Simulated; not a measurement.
Stretching the Si1–H2 bond in H4Si2 (SMILES [SiH][SiH3]) (multiplicity 1 held, fragments rigid). Energies count from the point at 1.524 Å.
Geometry at that point (charge 0, multiplicity 1):
```xyz
6

Si    -0.0034     1.0372     0.8259
H     -0.4439     1.8615    -0.3774
Si     0.0292    -0.8910    -0.5979
H      0.9795    -0.6606    -1.7212
H     -1.3262    -1.1003    -1.1784
H      0.4294    -2.1475     0.0843
```

Restricted levels (R-, RO-) in cc, def2 and unpolarised 6-31G sets keep to the state of the molecule at rest. Active spaces are followed from a long bond inwards. Levels need not reach the same state.

Frozen-core correlation.

Run with Gaussian orbitals. Each number belongs to the level named beside it.

R-PBE/cc-pV(T+d)Z gives 100.07 kcal/mol for the energy at R = 4.876 Å.

### Question
Predict the shift from PBE, with its sign, for: R-r2SCAN/cc-pV(T+d)Z, R-wB97X-V/cc-pV(T+d)Z, R-MP2/cc-pV(T+d)Z, R-CCSD(T)/cc-pV(T+d)Z, SC-NEVPT2 on CASSCF(2,2)/cc-pV(T+d)Z, FIC-MRCISD+Q on CASSCF(2,2)/cc-pV(T+d)Z.

### Answer
R-r2SCAN/cc-pV(T+d)Z 7.93; R-wB97X-V/cc-pV(T+d)Z 38.64; R-MP2/cc-pV(T+d)Z 11.05; R-CCSD(T)/cc-pV(T+d)Z -41.49; SC-NEVPT2 on CASSCF(2,2)/cc-pV(T+d)Z -27.70; FIC-MRCISD+Q on CASSCF(2,2)/cc-pV(T+d)Z -23.07 kcal/mol. 3 of 6 lie above PBE; the widest gap is to R-CCSD(T)/cc-pV(T+d)Z. That value, well below both multireference levels, is a failure of restricted coupled cluster, whose closed-shell reference cannot describe a nearly broken bond, and is not the bond's true energy.

Doubts at one or more of the structures used: a restricted determinant that unrestricted orbitals would lower (R-PBE/cc-pV(T+d)Z, R-r2SCAN/cc-pV(T+d)Z, R-wB97X-V/cc-pV(T+d)Z, R-MP2/cc-pV(T+d)Z, R-CCSD(T)/cc-pV(T+d)Z); other coupled-cluster roots lie near (R-CCSD(T)/cc-pV(T+d)Z); T1 above 0.05 (R-CCSD(T)/cc-pV(T+d)Z).
